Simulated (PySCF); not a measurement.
GeFCl2Br, SMILES [F][Ge]([Cl])([Cl])[Br].

The structure is a stationary point at B3LYP-D3(BJ)/def2-SVP.

Two levels are set side by side: TDDFT-PBE/def2-SVPD (PySCF) and TDDFT-M06-2X/def2-SVPD (PySCF). Vertical, same geometry. The lowest singlet is HOMO→LUMO 99 % with PBE and HOMO→LUMO 95 % with the other functional; states are paired by order. Differences are taken from unrounded values.

| quantity | TDDFT-PBE |
|---|---|
| lowest singlet excitation (eV) | 4.52 |
| lowest triplet excitation (TDA) (eV) | 4.17 |
| first bright state (f over 0.05) (eV) | 6.53 |
| its oscillator strength | 0.06 |

### Question
These are the TDDFT-PBE values. What does TDDFT-M06-2X give? (An estimate is asked for; the answer gives what the named calculation found.)

### Answer

```
quantity                               TDDFT-M06-2X  TDDFT-PBE minus TDDFT-M06-2X
-------------------------------------  ------------  ----------------------------
lowest singlet excitation (eV)                 5.81                         -1.29
lowest triplet excitation (TDA) (eV)           5.41                         -1.25
first bright state (f over 0.05) (eV)          6.89                         -0.37
its oscillator strength                        0.09                         -0.04
```

A lower first singlet is the usual sign of a functional without exact exchange. Differences between two approximate levels are no errors against the true value.

Rough cost on one machine, each run with all the roots and properties that it gave: TDDFT-M06-2X against TDDFT-PBE about 20 times.
